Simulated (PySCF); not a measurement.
C4H14AsPSi.
Z-matrix (Å and degrees, PBE0-D3(BJ)/def2-SVP geometry), rows numbered from 1:
```
C 
Si  1  1.8816
C   2  1.8813  1  110.96
P   2  2.2724  1  108.49  3  -118.71
As  4  2.3498  2   97.09  1   -63.46
C   5  1.9705  4   94.75  2   100.78
C   5  1.9697  4   95.34  2  -162.05
H   1  1.1012  2  111.08  3  -176.12
H   1  1.1013  2  111.07  3    63.15
H   1  1.1016  2  110.40  3   -56.77
H   2  1.4987  1  109.13  3   120.69
H   3  1.1021  2  110.75  1    59.76
H   3  1.1010  2  111.11  1   179.71
H   3  1.1011  2  110.69  1   -60.33
H   4  1.4318  2   93.13  1  -158.47
H   6  1.1005  5  108.62  4   167.39
H   6  1.0996  5  111.47  4    46.63
H   6  1.0994  5  109.70  4   -74.42
H   7  1.1008  5  108.50  4  -166.43
H   7  1.0997  5  111.62  4   -45.68
H   7  1.0993  5  109.36  4    75.51
```

Method: PBE0-D3(BJ)/def2-SVP geometry optimisation, gas phase in PySCF.

Masses are those of the commonest isotopes; rigid-rotor values at the optimised geometry. The values belong to one conformer with, in the numbering `[CH3:1][SiH:2]([CH3:3])[PH:4][As:5]([CH3:6])[CH3:7]`, C1–Si2–P4–As5 -63°, Si2–P4–As5–C6 101°.

(1) Give the principal moments of inertia and the rotational constants in MHz.

(2) Classify the top.

(3) Is it planar, by Δ = Ic − Ia − Ib?

(4) Give the other two planar moments, Paa and Pbb, and the rms extents of the mass along the axes.

(5) Give the coordinates in the principal-axis frame, origin at the centre of mass.

(6) List the rotational levels J(Ka,Kc) to J = 2 (MHz).

(7) Predict some low-J microwave lines.

(8) Estimate the classical rotational partition function at 10 K, 25 K and 100 K.

Answers

(1) Ia = 220.28, Ib = 776.24, Ic = 876.15 u·Å²; 505379 MHz·u·Å²/I gives A = 2294, B = 651.1, C = 576.8 MHz.

(2) A near-prolate asymmetric top: κ = (2 × 651.1 − 2294 − 576.8)/(2294 − 576.8) = -0.91.

(3) Not planar: Δ = Ic − Ia − Ib = -120.36 u·Å². For a rigid frame Δ = −2 Σ m c², so Σ m c² = 60.18 u·Å² lies off the ab plane: 15.33 from hydrogen and 44.85 from heavier atoms. The atom farthest from that plane is 2.08 Å away.

(4) Paa = Σ m a² = (Ib + Ic − Ia)/2 = 716.06 and Pbb = Σ m b² = (Ia + Ic − Ib)/2 = 160.09 u·Å². With the mass M = 195.98 u, the rms extents √(P/M) along a, b and c are 1.91, 0.90, 0.55 Å.

(5) The sense of each axis is arbitrary; atoms in the order of the calculation.
```json
{"atom": "C1", "mass (u)": "12.000", "a (Å)": "-2.122", "b (Å)": "1.851", "c (Å)": "0.093"}
{"atom": "Si2", "mass (u)": "27.977", "a (Å)": "-2.146", "b (Å)": "0.036", "c (Å)": "-0.401"}
{"atom": "C3", "mass (u)": "12.000", "a (Å)": "-3.751", "b (Å)": "-0.786", "c (Å)": "0.136"}
{"atom": "P4", "mass (u)": "30.974", "a (Å)": "-0.426", "b (Å)": "-1.018", "c (Å)": "0.645"}
{"atom": "As5", "mass (u)": "74.922", "a (Å)": "1.316", "b (Å)": "0.169", "c (Å)": "-0.394"}
{"atom": "C6", "mass (u)": "12.000", "a (Å)": "1.630", "b (Å)": "1.370", "c (Å)": "1.136"}
{"atom": "C7", "mass (u)": "12.000", "a (Å)": "2.720", "b (Å)": "-1.139", "c (Å)": "0.050"}
{"atom": "H8", "mass (u)": "1.008", "a (Å)": "-1.214", "b (Å)": "2.351", "c (Å)": "-0.281"}
{"atom": "H9", "mass (u)": "1.008", "a (Å)": "-2.155", "b (Å)": "1.965", "c (Å)": "1.187"}
{"atom": "H10", "mass (u)": "1.008", "a (Å)": "-2.991", "b (Å)": "2.377", "c (Å)": "-0.333"}
{"atom": "H11", "mass (u)": "1.008", "a (Å)": "-2.005", "b (Å)": "-0.071", "c (Å)": "-1.889"}
{"atom": "H12", "mass (u)": "1.008", "a (Å)": "-4.619", "b (Å)": "-0.290", "c (Å)": "-0.329"}
{"atom": "H13", "mass (u)": "1.008", "a (Å)": "-3.771", "b (Å)": "-1.847", "c (Å)": "-0.156"}
{"atom": "H14", "mass (u)": "1.008", "a (Å)": "-3.869", "b (Å)": "-0.732", "c (Å)": "1.230"}
{"atom": "H15", "mass (u)": "1.008", "a (Å)": "-0.409", "b (Å)": "-2.095", "c (Å)": "-0.299"}
{"atom": "H16", "mass (u)": "1.008", "a (Å)": "2.580", "b (Å)": "1.901", "c (Å)": "0.977"}
{"atom": "H17", "mass (u)": "1.008", "a (Å)": "1.675", "b (Å)": "0.812", "c (Å)": "2.083"}
{"atom": "H18", "mass (u)": "1.008", "a (Å)": "0.824", "b (Å)": "2.115", "c (Å)": "1.194"}
{"atom": "H19", "mass (u)": "1.008", "a (Å)": "3.700", "b (Å)": "-0.675", "c (Å)": "-0.134"}
{"atom": "H20", "mass (u)": "1.008", "a (Å)": "2.656", "b (Å)": "-1.461", "c (Å)": "1.100"}
{"atom": "H21", "mass (u)": "1.008", "a (Å)": "2.622", "b (Å)": "-2.016", "c (Å)": "-0.607"}
```

(6) Above 0(0,0):
J = 1: 1(0,1) 1228, 1(1,1) 2871, 1(1,0) 2945
J = 2: 2(0,2) 3681, 2(1,2) 5253, 2(1,1) 5475, 2(2,1) 10405, 2(2,0) 10408
Those of J = 1 are B + C, A + C and A + B.

(7) The dipole components are |μa| = 0.04 D, |μb| = 0.46 D, |μc| = 0.27 D. The squared components, which scale the intensities, stand as 0.01 : 1.00 : 0.34 (a : b : c). Some lines, for components of 0.1 D or more:

```tsv
type	branch	J(Ka,Kc)	MHz	lower level (cm⁻¹)
b	R	2(0,2) ← 1(1,1)	810	0.096
c	Q	2(1,2) ← 2(0,2)	1571	0.123
c	Q	1(1,1) ← 1(0,1)	1643	0.041
b	Q	1(1,0) ← 1(0,1)	1717	0.041
b	Q	2(1,1) ← 2(0,2)	1794	0.123
b	R	1(1,1) ← 0(0,0)	2871	0.000
c	R	1(1,0) ← 0(0,0)	2945	0.000
b	R	2(1,2) ← 1(0,1)	4025	0.041
c	R	2(1,1) ← 1(0,1)	4247	0.041
c	Q	2(2,1) ← 2(1,1)	4930	0.183
b	Q	2(2,0) ← 2(1,1)	4932	0.183
b	Q	2(2,1) ← 2(1,2)	5152	0.175
b	R	2(2,1) ← 1(1,0)	7460	0.098
c	R	2(2,0) ← 1(1,0)	7462	0.098
c	R	2(2,1) ← 1(1,1)	7534	0.096
b	R	2(2,0) ← 1(1,1)	7536	0.096
```

(8) Point group C1, symmetry number σ = 1; q = (√π/σ)·√((kT/h)³/(ABC)), k/h = 20836.6 MHz/K: 5740 at 10 K, 22700 at 25 K, 182000 at 100 K.

Not checked by PBE0-D3(BJ)/def2-SVP frequencies. No vibrational averaging or centrifugal distortion is included, and the geometry carries the error of its method. A rigid rotor knows nothing of internal rotation, which can split or shift real lines. Quadrupole hyperfine structure (75As) is left out.

Timing: the PBE0-D3(BJ)/def2-SVP geometry optimisation behind this (21 atoms in its input) took 3 min of wall time on one thread of Arm Neoverse V2, with a peak memory of 0.97 GiB. The host was shared, so the time is rough.
